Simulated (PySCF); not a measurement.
B(F)(Me)2(NH3) (C2H9BFN), SMILES CB(C)F.N (of its parts, which are bonded in the computed structure), neutral, multiplicity 1. Atoms are numbered in the order given.

```xyz
14

B      0.0988    -0.1444     0.0000
F      1.4789     0.1535     0.0000
C     -0.4004    -0.8215     1.3736
H     -1.4981    -0.9344     1.4380
H      0.0231    -1.8370     1.4578
H     -0.0661    -0.2676     2.2709
C     -0.4004    -0.8215    -1.3736
H      0.0231    -1.8370    -1.4578
H     -1.4981    -0.9344    -1.4380
H     -0.0661    -0.2676    -2.2709
N     -0.5544     1.4269     0.0000
H     -1.5761     1.4226     0.0000
H     -0.2303     1.9324     0.8283
H     -0.2303     1.9324    -0.8283
```

Coordinates come from a B3LYP-D3(BJ)/def2-SVP optimisation.

All values below come from PySCF with ωB97X/def2-TZVP.

Isolated molecule, no solvent.

```
Property                                                                                                         Value
---------------------------------------------------------------------------------------------  -----------------------
total energy                                                                                        -261.21379 hartree
point group                                                                                                         Cs
highest occupied level                                                                                        -9.88 eV
lowest empty level                                                                                             2.07 eV
orbital gap                                                                                                   11.95 eV
dipole moment                                                                                                   5.16 D
quadrupole, principal values (traceless, Buckingham form, about the centre of nuclear charge)  -6.57, -4.03, 10.60 D·Å
mean static polarisability                                                                        51.0 bohr³ (7.55 Å³)
polarisability, principal values                                                                47.6, 52.1, 53.2 bohr³
```
